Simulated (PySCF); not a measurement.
Magnetic shielding above rings: a mixed set.

Probes without a nucleus sit at each ring's centroid and 1 Å off its mean plane on both sides; NICS is minus the shielding there, NICSzz its component along the normal. Level: GIAO PBE0/pcSseg-1 (PySCF, non-relativistic, gas phase) on the GFN2-xTB geometries, one conformer each. Atom numbers follow the mapped SMILES.

Question: Order these rings by mean NICS(1)zz, lowest (most negative) first (ppm).
A. ring C5–C6–C7–C9–S10 in `[CH2:1]=[C:2]([Cl:3])[CH2:4][C@H:5]1[CH2:6][C:7](=[O:8])[CH2:9][S:10]1`
B. ring C2–C3–C4–C5–C7–C8 in `[O-:1][c:2]1[cH:3][cH:4][c:5]([F:6])[cH:7][cH:8]1` (charge -1)
C. ring C6–C7–O8 in `[Cl:1][C@@H:2]1[CH2:3][CH2:4][C@@H:5]([C@H:6]2[CH2:7][O:8]2)[CH2:9]1`
D. ring C2–C3–C4–C6–C8–C10 in `[F:1][c:2]1[cH:3][c:4]([F:5])[c:6]([F:7])[c:8]([F:9])[c:10]1[F:11]`
E. ring Si5–C6–C7–C8–Si9 in `[CH3:1][C:2](=[O:3])[NH:4][Si@H:5]1[CH:6]=[CH:7][CH2:8][SiH2:9]1`
F. ring C3–C4–C8 in `[O:1]=[CH:2][C:3]1=[C:4]([O:5][SiH2:6][OH:7])[C@@H:8]1[F:9]`
G. ring C3–C4–C5–C6–C7 in `[OH:1][CH2:2][C@H:3]1[CH2:4][CH2:5][CH2:6]/[C:7]1=[CH:8]/[Cl:9]`

Answer: D (-24.7), C (-21.1), B (-17.3), F (-11.9), A (-3.9), G (-2.7), E (-1.2).

| SMILES | ring | NICS(0) | NICS(1) | NICS(1)zz | HOMA | rms pucker (Å) | ring atoms with four or more neighbours |
| --- | --- | --- | --- | --- | --- | --- | --- |
| Fc1cc(F)c(F)c(F)c1F | 6-membered carbocycle; formal bonds all aromatic | -16.1 | -11.8 | -24.7 | 0.99 | 0.00 | 0 |
| Cl[C@@H]1CC[C@@H]([C@H]2CO2)C1 | 3-membered ring with O; formal bonds all single | -46.6 | -6.2 | -21.1 | – | 0.00 | 2 |
| [O-]c1ccc(F)cc1 | 6-membered carbocycle; formal bonds all aromatic | -6.9 | -7.8 | -17.3 | 0.80 | 0.00 | 0 |
| O=CC1=C(O[SiH2]O)[C@@H]1F | 3-membered carbocycle; formal bonds 1 double, 2 single | -25.6 | -7.6 | -11.9 | – | 0.00 | 1 |
| C=C(Cl)C[C@H]1CC(=O)CS1 | 5-membered ring with S; formal bonds all single | -3.0 | -3.1 | -3.9 | – | 0.18 | 3 |
| OC[C@H]1CCC/C1=C/Cl | 5-membered carbocycle; formal bonds all single | -4.0 | -3.6 | -2.7 | – | 0.17 | 4 |
| CC(=O)N[Si@H]1C=CC[SiH2]1 | 5-membered ring with 2 Si; formal bonds 1 double, 4 single | -1.5 | -2.9 | -1.2 | – | 0.07 | 3 |

NICS(0) gives another order. The isotropic NICS(1) gives another order. HOMA uses Krygowski's 1993 parameters; it is left out where a ring has a four-coordinate atom, a triple bond, no multiple bond or a kind of bond without parameters. NICS(1) and NICS(1)zz are means over the two faces.

Run times: 7 timed runs behind this (PBE0/pcSseg-1 NMR shielding; inputs of 12 to 20 atoms) needed 45 to 94 s of wall time each (median 56 s), on one thread of various Arm Neoverse processors (where recorded). Some hosts were shared with other jobs, which can slow a run.
